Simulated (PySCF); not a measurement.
1,4-dioxane (C4H8O2), SMILES C1COCCO1, here in the twist-boat conformer (D2, no centre of inversion), not the chair that the real molecule takes. Heavy atoms are numbered as in [CH2:1]1[CH2:2][O:3][CH2:4][CH2:5][O:6]1. Hydrogens are named by the atom that carries them.

The structure is a stationary point at PBE0-D3(BJ)/def2-SVP. The values are those of a single conformer.

These are ωB97X/def2-TZVP (PySCF) values and carry that method's errors.

ESP charges are fitted to the potential on shells at 1.4 to 2.0 van der Waals radii. Atomic charges (e) of one carbon, one oxygen and one of the two inequivalent hydrogens on C1:

```
atom      meta-Löwdin  ESP fit    IAO
--------  -----------  -------  -----
C1 (CH2)         0.00     0.01  -0.06
O3              -0.41    -0.36  -0.42
H on C1          0.12     0.08   0.15
```

Problem. Give the Mayer and Wiberg (Löwdin basis) orders of the bonds. (The exact figures need the calculation; the answer reports its results.)

Solution. 
```json
[
 {"bond": "C1–C2", "Mayer": "0.98", "Wiberg": "1.25"},
 {"bond": "C2–O3", "Mayer": "1.00", "Wiberg": "1.48"},
 {"bond": "O3–C4", "Mayer": "1.00", "Wiberg": "1.48"},
 {"bond": "C4–C5", "Mayer": "0.98", "Wiberg": "1.25"},
 {"bond": "C1–O6", "Mayer": "1.00", "Wiberg": "1.48"},
 {"bond": "C5–O6", "Mayer": "1.00", "Wiberg": "1.48"}
]
```
